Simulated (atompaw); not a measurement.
# PBE PAW (atompaw) dataset for thorium (Th), scalar-relativistic all-electron reference.

| Property | Result |
| --- | --- |
| Element | Th |
| Generator | atompaw 4.2.0.5 |
| Type | PAW |
| Functional | PBE |
| Relativity | scalar-relativistic |
| Frozen core | [Xe] 4f14 5d10 |
| Valence charge | 12 |
| Reference configuration | 5f0 6s2 6p6 6d2 7s1 7p0 (charge +1) |
| Partial waves | 6s (bound): rc 1.90 bohr; 7s (bound): rc 2.55 bohr; 6p (bound): rc 2.55 bohr; 7p (bound, empty): rc 2.55 bohr; 6d (bound): rc 2.55 bohr; 6d channel at -0.25 Ry: rc 2.55 bohr; 5f (bound, empty): rc 2.55 bohr; 5f channel at 1 Ry: rc 2.55 bohr |
| Local potential | bessel scheme, radius 2.10 bohr |
| Core correction | smooth core density matched at 2.15 bohr |
| Augmentation charge | besselshape compensation charge, radius 2.15 bohr; PAW radius 2.55 bohr; waves and projectors: modrrkj vanderbiltortho |

All-electron outer shells of the reference configuration (PBE, scalar-relativistic, ld1.x):

| shell | level (eV) | outermost node (bohr) | outermost maximum (bohr) |
| --- | --- | --- | --- |
| 5p | -196.61 | 0.42 | 0.73 |
| 5d | -96.93 | 0.44 | 0.83 |
| 6s | -51.90 | 0.81 | 1.42 |
| 6p | -29.33 | 0.93 | 1.67 |
| 5f | -9.78 | 0.46 | 1.15 |
| 7s | -9.46 | 1.81 | 3.40 |
| 6d | -8.65 | 1.12 | 2.37 |
| 7p | -5.49 | 2.24 | 4.43 |

Problem. Does the generator finish with these settings?

Solution. No. atompaw 4.2.0.5 stopped with "atompaw: The overlap operator has at least one negative eigenvalue!": the overlap operator built from these waves and projectors is not positive definite.

Run time: the atompaw run behind this lasted 21 s of wall time on one thread (processor not recorded).
